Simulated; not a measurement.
Input file for the program: R-CCSD(T)/cc-pVTZ on BFH4O (SMILES BF.O), atoms moved off the minimum.

Input:
```yaml
crystal:
  periodic: [false, false, false]
  atoms:
    - {symbol: B, position_ang: [-0.70462248, 0.24119736, 0.20171688]}
    - {symbol: H, position_ang: [-0.90600890, 0.43525327, 1.28586224]}
    - {symbol: H, position_ang: [-1.55357656, -0.16375035, -0.57289438]}
    - {symbol: F, position_ang: [0.13974235, 1.17456581, -0.38925440]}
    - {symbol: O, position_ang: [0.28664183, -1.18053461, 0.16143411]}
    - {symbol: H, position_ang: [1.10299634, -0.89942699, 0.80648723]}
    - {symbol: H, position_ang: [0.67387292, -1.41047561, -0.70697576]}
basis:
  gaussian:
    orbitals: cc-pVTZ
magnetization: {spin_polarized: false}
correlation: {method: ccsd_t, electrons: outside_noble_gas}
scf: {lower_state_search: off}
output: {forces: true}
```

It printed:

```
WARN dft: RAYON_NUM_THREADS=1 ignored (pool sized by the plan → 1); use --threads N
Functional definition: HF
these checks for a lower state are left out or cut short: starts, cluster_reference, orbital_swaps, neighbouring_geometries, increment
integrals: 0.33 GiB planned
855 factors; integrals over basis functions are off by at most 1.3e-3 eV
mean field: 0.27 GiB planned
mean field evaluation 1: about -5478.4927 eV, gradient 3.4e1 eV
mean field evaluation 2: about -5478.4961 eV, gradient 3.4e1 eV
mean field evaluation 4: about -5480.7700 eV, gradient 2.8e0 eV
mean field evaluation 8: about -5480.7988 eV, gradient 1.4e-4 eV
mean field -5480.79883325 eV, -201.4156421032 hartree, gradient 1.7e-6 eV, S^2 0.000000; 0 other end points of the search recorded, 0 dependent functions left out
3 core orbitals not correlated
reference -5480.79883325 eV, -201.4156421032 hartree; 10, 10 occupied and 133, 133 virtual orbitals, 855 factors
too little memory for Intel AMX tiles; the run may be slower
densities: 1.57 GiB planned
second order -17.32018215 eV of doubles, -0.00000000 eV of singles
coupled cluster: 0.95 GiB planned
cycle   1  -17.33497042 eV  change   -1.5e-2 eV  update   7.9e-2
cycle   2  -17.70422885 eV  change   -3.7e-1 eV  update   2.2e-2
cycle   3  -17.78798040 eV  change   -8.4e-2 eV  update   1.1e-2
cycle   4  -17.77783414 eV  change    1.0e-2 eV  update   2.3e-3
cycle   5  -17.77736584 eV  change    4.7e-4 eV  update   1.2e-3
cycle   6  -17.77829026 eV  change   -9.2e-4 eV  update   3.6e-4
cycle   7  -17.77817698 eV  change    1.1e-4 eV  update   1.5e-4
cycle   8  -17.77809372 eV  change    8.3e-5 eV  update   4.2e-5
cycle   9  -17.77809709 eV  change   -3.4e-6 eV  update   1.5e-5
cycle  10  -17.77809908 eV  change   -2.0e-6 eV  update   4.7e-6
perturbative correction -0.54442941 eV, -0.0200074120 hartree
the calculation of the forces begins
Total energy: -5499.12136174 eV, -202.0889826057 hartree
Atom 0 at    -0.704622     0.241197     0.201717 Å, force     0.369389    -0.168589    -3.530569 eV/Å
Atom 1 at    -0.906009     0.435253     1.285862 Å, force    -0.358046    -0.003784     2.228199 eV/Å
Atom 2 at    -1.553577    -0.163750    -0.572894 Å, force    -0.063979     0.195608     0.431352 eV/Å
Atom 3 at     0.139742     1.174566    -0.389254 Å, force    -0.064067    -0.063595     0.217371 eV/Å
Atom 4 at     0.286642    -1.180535     0.161434 Å, force     3.039742     0.774582     2.682124 eV/Å
Atom 5 at     1.102996    -0.899427     0.806487 Å, force    -2.714375    -1.214193    -2.577878 eV/Å
Atom 6 at     0.673873    -1.410476    -0.706976 Å, force    -0.208664     0.479971     0.549401 eV/Å
Dipole moment:     0.605808    -0.627845     0.056994 e Å
Checks for a lower state left out: starts, cluster_reference, orbital_swaps, neighbouring_geometries, increment
```

Self-consistency was reached.

Cost: around 2.5 core-minutes (rough).
